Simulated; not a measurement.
Values are calculated unless marked as measured or tabulated.
Species: No I. Configuration: [Xe] 4f14 5d10 5f14 6s1 6p6 7s2 6d1 (not the ground configuration).

Code: a radial shooting solver on a logarithmic mesh with Libxc functionals. Model: scalar-relativistic Kohn-Sham, PBE, spin-polarised, spherical densities, point nucleus; open shells are filled with parallel spins first (spin-orbit coupling, left out, can overturn this in heavy ions).

Energy parts (eV):
| part | energy |
|---|---|
| total | -995667.45 |
| kinetic | 1239278.59 |
| electron-nucleus | -2583894.08 |
| Hartree | 364512.46 |
| exchange-correlation | -15564.42 |

Orbitals (lengths in bohr, moments of r in powers of bohr; <r^-3> diverges for s and p1/2; r(max) is where P^2 peaks; r(90%) holds 90 % of the orbital's charge):
orbital  occ.  eigenvalue (eV)    r(max)  r(90%)  <r^-3>
1s up       1        -150480.9  0.006595  0.0217       -
1s down     1        -150480.8  0.006595  0.0217       -
2s up       1        -29319.99   0.04071  0.0763       -
2s down     1        -29319.92   0.04071  0.0763       -
2p up       3        -23258.35   0.03613  0.0770   74850
2p down     3        -23258.28   0.03613  0.0770   74850
3s up       1        -7636.667    0.1163   0.185       -
3s down     1        -7636.613    0.1163   0.185       -
3p up       3        -5995.106    0.1221   0.199   18930
3p down     3        -5995.053    0.1221   0.199   18930
3d up       5        -4811.614    0.1004   0.188    1885
3d down     5        -4811.558    0.1004   0.188    1885
4s up       1        -2057.964    0.2580   0.385       -
4s down     1        -2057.875    0.2580   0.385       -
4p up       3        -1525.259    0.2815   0.426    5252
4p down     3        -1525.160    0.2815   0.426    5253
4d up       5        -1074.158    0.2840   0.450   486.1
4d down     5        -1074.047    0.2840   0.450   486.2
4f up       7        -623.8229    0.2421   0.451   112.7
4f down     7        -623.7179    0.2421   0.451   112.7
5s up       1        -478.8321    0.5227   0.767       -
5s down     1        -478.6678    0.5228   0.767       -
5p up       3        -307.3904    0.5885   0.882    1377
5p down     3        -307.2146    0.5885   0.881    1377
5d up       5        -151.6323    0.6547    1.04   107.4
5d down     5        -151.3398    0.6544    1.04   107.6
6s up       1         -68.8362     1.092    1.70       -
6s down     0         -67.9073     1.091    1.70       -
6p up       3         -29.5763     1.340    2.23   204.4
6p down     3         -28.6824     1.341    2.23   203.2
5f up       7         -10.6355    0.7842    1.65   13.44
5f down     7         -10.0245    0.7821    1.64   13.55
7s up       1          -5.2787     2.939    5.17       -
7s down     1          -4.7653     2.960    5.27       -
6d up       1          -1.6539     2.118    5.34   4.274
7p up       0          -1.2071     4.537    8.87   9.438
6d down     0          -1.0848     2.147    5.75   3.900

The highest occupied level is 6d up at -1.654 eV. The configuration is held as typed, so some empty levels lie below it. Summed over all electrons, <r^2> = 89.65 bohr^2, which gives a Langevin (diamagnetic) susceptibility term of -71 x 10^-6 cm^3/mol. The density falls to 0.001 e/bohr^3 at r = 5.03 bohr.

Time and hardware: the run behind this took 0.55 s of wall time on one thread (processor not recorded).
